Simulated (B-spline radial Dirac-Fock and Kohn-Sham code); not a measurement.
Method: relaxed Dirac-Fock hole states (ΔSCF) with Breit and QED corrections and a finite nucleus. Computed with a radial finite-basis atomic code. Free neutral atoms.

**Question.** Order these X-ray lines by photon energy, lowest first.
A. No Lγ5
B. Am Lα1
C. Pa Lβ5
D. Bi Lγ4
E. Ac Lγ5
F. Tl Lβ7

**Answer.** F (12515.9 eV), B (14615.3 eV), D (16298.1 eV), C (16637.3 eV), E (17805.9 eV), A (26153.0 eV).
